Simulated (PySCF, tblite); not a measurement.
Isomers of C5H8Cl4Si, one GFN2-xTB conformer each. Single-point energies are computed at PBE0/pcSseg-1 (PySCF, gas phase, no added dispersion term), electronic only.

**Question.** Rank them by PBE0/pcSseg-1 energy, lowest first (kJ/mol).
A. `[CH2:1]=[CH:2][CH2:3][C@H:4]([CH2:5][Cl:6])[Si:7]([Cl:8])([Cl:9])[Cl:10]` with C1–C2–C3–C4 116°, C2–C3–C4–C5 69°, C3–C4–C5–Cl6 62°
B. `[CH3:1]/[C:2](=[C:3](\[SiH3:4])[CH:5]([Cl:6])[Cl:7])[CH:8]([Cl:9])[Cl:10]` with C2–C3–C5–Cl6 64°, C1–C2–C8–Cl9 -67°
C. `[Cl:1][CH:2]([Cl:3])[C@@H:4]([Cl:5])[C@H:6]([Cl:7])[C@@H:8]1[CH2:9][SiH2:10]1` with Cl1–C2–C4–Cl5 59°, C2–C4–C6–Cl7 -60°, C4–C6–C8–C9 -82°

**Answer.** A (0.0), B (469.4), C (483.6).

As drawn, the lowest has a C=C bond outside aromatic rings, which the highest lacks; the highest has a three-membered ring, which the lowest lacks. GFN2-xTB itself gives, in the same order: 0.0, 289.3, 363.2. Both levels put the same isomer lowest; measured from each level's own lowest isomer, the values differ by up to 180.1 kJ/mol (C/C(=C(\[SiH3])C(Cl)Cl)C(Cl)Cl: 289.3 against 469.4).

**Question.** Which frontier levels, dipoles and rotational constants go with these structures?

**Answer.** 
```tsv
SMILES	HOMO (eV, PBE0/pcSseg-1)	LUMO (eV)	dipole (D)	A, B, C (MHz)
C=CC[C@H](CCl)[Si](Cl)(Cl)Cl	-7.78	-0.22	0.70	725.2, 482.9, 381.8
C/C(=C(\[SiH3])C(Cl)Cl)C(Cl)Cl	-7.96	-1.96	3.00	687.0, 489.5, 431.8
ClC(Cl)[C@@H](Cl)[C@H](Cl)[C@@H]1C[SiH2]1	-7.40	-0.22	2.98	941.4, 385.1, 353.0
```

**Question.** What happens when harmonic zero-point energies from GFN2-xTB frequencies are added?

**Answer.** 
| SMILES | ZPE (kJ/mol) | electronic (kJ/mol) | with ZPE (kJ/mol) |
| --- | --- | --- | --- |
| C=CC[C@H](CCl)[Si](Cl)(Cl)Cl | 317.6 | 0.0 | 0.0 |
| C/C(=C(\[SiH3])C(Cl)Cl)C(Cl)Cl | 290.6 | 469.4 | 442.3 |
| ClC(Cl)[C@@H](Cl)[C@H](Cl)[C@@H]1C[SiH2]1 | 300.1 | 483.6 | 466.1 |

The zero-point energies span 27.0 kJ/mol. The order is unchanged.

Wall times with 18 atoms in the input: PBE0/pcSseg-1 NMR shielding in PySCF (3 runs), 1.9 to 2 min each. They ran on one thread of Arm Neoverse N1. Each time covers all that its run computed. The hosts were shared with other jobs, which can slow a run.
